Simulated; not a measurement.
Input (RPA@PBE/def2-QZVPP): A basis named .json is the Basis Set Exchange file of that set.

Input:
```yaml
crystal:
  periodic: [false, false, false]
  atoms:
    - {symbol: Te, position_ang: [-0.00016315, -0.22127057, 0.12767449]}
    - {symbol: F, position_ang: [-1.91165551, -0.25385779, -0.29829245]}
    - {symbol: F, position_ang: [0.00103462, 1.40321533, -0.80966397]}
    - {symbol: F, position_ang: [1.91156352, 0.12909464, 0.37028156]}
basis:
  gaussian:
    orbitals: def2-QZVPP.json
hamiltonian:
  xc: pbe
magnetization: {spin_polarized: true, initial_magnetization: 1}
correlation: {method: rpa, electrons: outside_noble_gas}
```

End of the output:

```
WARN dft: RAYON_NUM_THREADS=1 ignored (pool sized by the plan → 1); use --threads N
Functional definition: PBE
integrals: 0.71 GiB planned
1602 factors; integrals over basis functions are off by at most 9.7e-4 eV
mean field: 1.32 GiB planned
mean field evaluation 1: about -15433.7416 eV, gradient 4.9e1 eV
mean field evaluation 2: about -15433.7443 eV, gradient 4.9e1 eV
mean field evaluation 4: about -15439.7941 eV, gradient 2.0e1 eV
mean field evaluation 8: about -15441.0601 eV, gradient 1.6e-1 eV
mean field evaluation 16: about -15441.0599 eV, gradient 1.4e-4 eV
mean field evaluation 32: about -15434.5678 eV, gradient 2.9e1 eV
mean field -15441.05990830 eV, -567.4484853037 hartree, gradient 4.3e-6 eV, S^2 0.752264; 1 other end points of the search recorded, 0 dependent functions left out
12 core orbitals not correlated
reference -15384.51129999 eV, -565.3703622785 hartree; 14, 13 occupied and 227, 228 virtual orbitals, 1602 factors
Total energy: -15425.99103647 eV, -566.8947144779 hartree
```
